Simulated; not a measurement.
C4H11MgN (SMILES C[CH2][Mg][N](C)C), singlet, at a GFN2-xTB geometry (such geometries of metal compounds can be far from the true shape); the program with PBE/def2-TZVP.

The program was given this input:
Input:
```yaml
crystal:
  periodic: [false, false, false]
  atoms:
    - {symbol: Mg, position_ang: [-1.23281608, -0.30877818, 0.27805328]}
    - {symbol: C, position_ang: [-1.09121152, -0.83754024, -1.77652289]}
    - {symbol: C, position_ang: [0.19132977, -0.22044949, -2.30706871]}
    - {symbol: H, position_ang: [-1.94232710, -0.47452837, -2.35811349]}
    - {symbol: H, position_ang: [-1.04714804, -1.92468115, -1.89043578]}
    - {symbol: H, position_ang: [1.05343188, -0.56953935, -1.73398248]}
    - {symbol: H, position_ang: [0.15364497, 0.86986648, -2.24474321]}
    - {symbol: H, position_ang: [0.35755741, -0.48991265, -3.35468004]}
    - {symbol: N, position_ang: [0.24126732, 0.35280338, 1.33369557]}
    - {symbol: C, position_ang: [0.75190603, 1.65873395, 1.02030987]}
    - {symbol: C, position_ang: [1.31841768, -0.56481098, 1.58140284]}
    - {symbol: H, position_ang: [1.31700225, 2.06684667, 1.87269647]}
    - {symbol: H, position_ang: [1.43587171, 1.65966877, 0.14939064]}
    - {symbol: H, position_ang: [-0.08419674, 2.33193680, 0.80566414]}
    - {symbol: H, position_ang: [2.02244081, -0.64944314, 0.73005860]}
    - {symbol: H, position_ang: [1.90848786, -0.24208434, 2.45303248]}
    - {symbol: H, position_ang: [0.90750487, -1.55801467, 1.78987775]}
basis:
  gaussian:
    orbitals: def2-TZVP
hamiltonian:
  xc: pbe
```

Output, abridged:

```
Functional definition: PBE
1647 factors; their error is unknown
mean field evaluation 1: about -11220.4472 eV, gradient 1.1e2 eV
mean field evaluation 2: about -11033.1344 eV, gradient 2.5e2 eV
mean field evaluation 4: about -11248.5921 eV, gradient 3.9e1 eV
mean field evaluation 8: about -11251.7884 eV, gradient 2.6e-1 eV
mean field evaluation 16: about -11251.7287 eV, gradient 9.0e-4 eV
mean field -11251.72870479 eV, -413.4934032055 hartree, gradient 3.5e-5 eV, S^2 0.000000; 1 other end points of the search recorded, 0 dependent functions left out
reference -11251.72876330 eV, -413.4934053555 hartree; 27, 27 occupied and 226, 226 virtual orbitals, 1647 factors
Total energy: -11251.72876330 eV, -413.4934053555 hartree
```
